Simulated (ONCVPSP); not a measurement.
**What one change does to a pseudopotential (thorium (Th), ONCV)**

```json
{"Element": "Th (Z = 90)", "Generator": "ONCVPSP 4.0.1", "Type": "optimised norm-conserving Vanderbilt (ONCV)", "Functional": "LDA (Perdew-Wang 92)", "Relativity": "scalar-relativistic", "Frozen core": "[Xe] 4f14 5d10", "Valence charge": "12", "Reference configuration": "6s2 6p6 6d2 7s2", "Partial waves": "6s+7s: rc 2.60 bohr, ncon 4, nbas 8, qcut 4.2 1/bohr, 3 projectors, debl 1.3 Ha; 6p: rc 2.05 bohr, ncon 4, nbas 7, qcut 4.5 1/bohr, 2 projectors, debl 3.7 Ha; 6d: rc 4.00 bohr, ncon 5, nbas 10, qcut 4 1/bohr, 1 projector; f scattering state at 0.14 Ha: rc 4.25 bohr, ncon 3, nbas 7, qcut 3 1/bohr, 2 projectors, debl 2.5 Ha", "Local potential": "polynomial inside 1.85 bohr (lpopt 5, dvloc0 4 Ha)", "Core correction": "Teter function, fcfact 5, rcfact 1.45"}
```

In the f channel the program set the typed energies aside and used -0.147, 2.353 Ha.

Change: reference 6s2 6p6 6d2 7s1 7p1; wave 6p: rc 2.05 bohr, ncon 4, nbas 7, qcut 4.5 1/bohr, 2 projectors, debl 3.7 Ha becomes 6p+7p: rc 2.05 bohr, ncon 4, nbas 7, qcut 4.5 1/bohr, 2 projectors. In the f channel the program set the typed energies aside and used -0.194, 2.306 Ha.

Cutoffs: the cutoffs (Ha) at which the residual kinetic energy of the hardest occupied pseudo-wave falls to 1 and 0.1 mHa per electron; they do not see the model core or the augmentation charge, which bear on the density cutoff. Errors are all-electron minus pseudo energies relative to the spin-unpolarised reference configuration.

Q: What does the change do?

A: The potential gets neither clearly harder nor softer (14 Ha and 32 Ha → 14 Ha and 32 Ha); the range in which the p phases agree narrows (upper end at the end of the scan → 2.7); neither file shows a bound ghost.

| quantity | base | changed |
| --- | --- | --- |
| cutoff, loose | 14 Ha | 14 Ha |
| cutoff, tight | 32 Ha | 32 Ha |
| loose cutoff by channel | s 6.5 Ha, p 14 Ha, d 4.5 Ha | s 6.6 Ha, p 14 Ha, d 4.5 Ha |
| bound ghosts | none | none |
| GHOST(+) flags under 300 eV | s at 70.2 eV | s at 68.9 eV |
| largest error over its own tests, meV | -18 | +884 |
| s: phases at 2.64 bohr within 0.05 rad from the reference energy up to (Ha; the scan ends near 5) | 2.6 | 2.5 |
| p: phases at 2.08 bohr within 0.05 rad from the reference energy up to (Ha; the scan ends near 5) | to the end of the scan | 2.7 |
| d: phases at 4.06 bohr within 0.05 rad from the reference energy up to (Ha; the scan ends near 5) | 0.4 | 0.4 |
| f: phases at 4.31 bohr within 0.05 rad from the reference energy up to (Ha; the scan ends near 5) | -0.1 | n/a |
| rms error of d²Exc/dni dnj with the model core, mHa | 0.75 | 0.59 |

Changed file: These tests converged, but a pseudo level misses the all-electron one widely, so the file describes the atom poorly there or has found another state: 5f1 6s2 6p6 6d1 7s1 7p0: 5f by 2.2 eV.

Run times: of two timed runs behind this, the shorter needed 5 s of wall time and the longer 5.3 s, on one thread (processor not recorded).
